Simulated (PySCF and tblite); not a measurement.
Results of a calculation; reference values are marked as such.
Stationary points of C₄H₆BClSi at GFN2-xTB, in Å:

Structure A

```
 1 Cl    3.151    1.363   -0.635
 2 B     2.320    0.043    0.040
 3 C     0.773   -0.010    0.028
 4 C     0.060   -1.041    0.546
 5 Si   -1.795   -0.750    0.339
 6 C    -1.390    0.885   -0.502
 7 C    -0.065    1.053   -0.550
 8 H     2.960   -0.824    0.510
 9 H     0.552   -1.885    1.001
10 H    -2.423   -1.736   -0.541
11 H    -2.490   -0.611    1.619
12 H    -2.074    1.615   -0.903
13 H     0.419    1.916   -0.986
```

Structure B

```
 1 Cl    3.308   -1.149    0.082
 2 B     2.309    0.220   -0.058
 3 C     0.769    0.064   -0.019
 4 C     0.107   -1.111    0.123
 5 Si   -1.762   -0.839    0.118
 6 C    -1.439    1.005   -0.096
 7 C    -0.122    1.230   -0.139
 8 H     2.834    1.264   -0.182
 9 H     0.640   -2.043    0.221
10 H    -2.421   -1.464   -1.029
11 H    -2.387   -1.190    1.393
12 H    -2.159    1.802   -0.176
13 H     0.321    2.209   -0.256
```

Structure C

```
 1 Cl    3.210   -0.172   -1.321
 2 B     2.321    0.159    0.085
 3 C     0.766    0.018    0.070
 4 C     0.080   -1.100    0.376
 5 Si   -1.776   -0.817    0.207
 6 C    -1.406    0.959   -0.305
 7 C    -0.085    1.160   -0.307
 8 H     2.912    0.494    1.045
 9 H     0.584   -2.008    0.666
10 H    -2.394   -1.612   -0.854
11 H    -2.499   -0.918    1.475
12 H    -2.101    1.738   -0.569
13 H     0.387    2.098   -0.567
```

Geometries: GFN2-xTB; energies: PBE0/pcSseg-1 + D3(BJ); zero-point and thermal terms from GFN2-xTB harmonic modes (soft modes blended into free rotors).

Task: Which structure is a saddle point, and along which motion?

Result: C: one imaginary mode (78i cm⁻¹ at GFN2-xTB, mostly on B2, Cl1, H8), along the rotation about the B2–C3 bond (torsion Cl1–B2–C3–C4 from 0° to 180°, rising).

Task: Give their symmetry and energies above the lowest.

Result: A Cs, 0.0 kcal/mol; B Cs, 1.2 kcal/mol; C C1, 6.8 kcal/mol.

The calculation behind this (13 atoms in its input) took 50 s (wall time) on one thread of Arm Neoverse V2, with a peak memory of 0.76 GiB. The host was shared, so the time is rough.
